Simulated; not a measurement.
Values are calculated unless marked as measured or tabulated.
Mn III, 23 electrons, occupied as [Ar] 3d4 4p1 (not the ground configuration). Code: a radial shooting solver on a logarithmic mesh with Libxc functionals. Model: non-relativistic Kohn-Sham, PBE, spin-polarised, spherical densities, point nucleus; open shells are filled with parallel spins first.

Normalised radial functions P(r) = r R(r), r in bohr:

r	3p down	3d up	3d down
0.005108	0.0043	0.0000	0.0000
0.006704	0.0072	0.0000	0.0000
0.00873	0.0119	0.0001	0.0001
0.01146	0.0199	0.0002	0.0002
0.01492	0.0323	0.0004	0.0004
0.01958	0.0525	0.0009	0.0009
0.0255	0.0827	0.0018	0.0018
0.03347	0.1292	0.0039	0.0039
0.04394	0.1956	0.0082	0.0081
0.05721	0.2815	0.0163	0.0161
0.07509	0.3887	0.0324	0.0319
0.09778	0.4965	0.0608	0.0600
0.1283	0.5789	0.1116	0.1100
0.1671	0.5815	0.1913	0.1885
0.2194	0.4451	0.3132	0.3084
0.2856	0.1440	0.4708	0.4630
0.3749	-0.3080	0.6580	0.6461
0.4882	-0.7668	0.8295	0.8131
0.6408	-1.0859	0.9437	0.9266
0.8344	-1.1189	0.9474	0.9349
1.095	-0.8848	0.8326	0.8286
1.426	-0.5461	0.6399	0.6469
1.872	-0.2494	0.4151	0.4327
2.438	-0.0831	0.2255	0.2435
3.199	-0.0171	0.0927	0.1031
4.166	-0.0021	0.0276	0.0321
5.468	-0.0001	0.0050	0.0063
7.121	0.0000	0.0005	0.0008
9.346	0.0000	0.0000	0.0000

3p down: eigenvalue -76.893 eV, 1 radial node at r = 0.314 bohr, <r> = 0.897 bohr, 90 % of the charge inside 1.38 bohr. 3d up: eigenvalue -33.219 eV, 0 radial nodes, <r> = 1.05 bohr, 90 % of the charge inside 1.76 bohr. 3d down (empty): eigenvalue -28.684 eV, 0 radial nodes, <r> = 1.08 bohr, 90 % of the charge inside 1.82 bohr.

The run behind this took 0.11 s on one thread (processor not recorded).
